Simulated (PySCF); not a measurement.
# Nuclear quadrupole coupling in `C#C[Si](O)(O)C#C`

C4H4O2Si.
Geometry (GFN2-xTB, Å), atoms numbered from 1 in this order:
```
atom  x, y, z in Å
C1    -1.869   -1.639   -1.180
C2    -1.201   -0.780   -0.671
Si3   -0.156    0.534    0.123
O4    -0.701    0.885    1.625
O5    -0.227    1.923   -0.711
C6     1.595   -0.080    0.144
C7     2.722   -0.493    0.153
H8    -2.456   -2.387   -1.631
H9    -0.744    0.210    2.295
H10   -0.671    2.676   -0.331
H11    3.713   -0.846    0.159
```

Field gradients from the PBE0/pcSseg-1 density (PySCF, non-relativistic), principal values in atomic units, ordered |Vxx| ≤ |Vyy| ≤ |Vzz|:

```json
{"atom": "O4", "Vxx": "-0.3110", "Vyy": "-1.1717", "Vzz": "1.4827"}
{"atom": "O5", "Vxx": "-0.4012", "Vyy": "-1.1296", "Vzz": "1.5308"}
```

Q: Find the asymmetry η = (Vxx − Vyy)/Vzz and the couplings χ = eQV/h (234.96 MHz × Q in barn × V in au), with Q(17O) = −0.0256 b.

A: 
| atom | environment | nucleus | η | χzz (MHz) | χxx (MHz) | χyy (MHz) |
| --- | --- | --- | --- | --- | --- | --- |
| O4 | silanol oxygen | 17O | 0.58 | -8.92 | 1.87 | 7.05 |
| O5 | silanol oxygen | 17O | 0.48 | -9.21 | 2.41 | 6.79 |

Q: What is Vzz at O4 in SI units (1 au = 9.71736 × 10²¹ V/m²)?

A: 1.4827 au = 14.408 × 10²¹ V/m².

Q: And the gradient at the other heavy atoms, for which no coupling is worked out here?

A: 
```tsv
atom	environment	Vzz (au)	η
C1	terminal alkyne carbon	-0.369	0.06
C2	alkyne carbon	-0.358	0.01
Si3	oxygen-bound silicon	0.153	0.06
C6	alkyne carbon	-0.355	0.01
C7	terminal alkyne carbon	-0.370	0.08
```

Q: What couplings would deuterons (Q(2H) = 0.00286 b) have in place of the hydrogens, at this geometry?

A: 
```tsv
atom	bonded to	bond length (Å)	Vzz (au)	η	χzz (kHz)
H8	C1	1.052	0.3869	0.00	260
H9	O4	0.951	0.5189	0.06	349
H10	O5	0.953	0.5124	0.06	344
H11	C7	1.052	0.3870	0.00	260
```

One conformer (not necessarily the lowest) at the GFN2-xTB geometry, without solvent, vibrations or thermal averaging. GFN2-xTB bond lengths can be off by several hundredths of an ångström, more for odd bonds, and the gradients follow them. The small basis limits the accuracy of the gradients.

These values come from a run that also computed NMR shieldings. On one thread, Arm Neoverse N1 (aarch64) (shared host), this took 26 s of wall time and 0.70 GiB of memory at its peak.
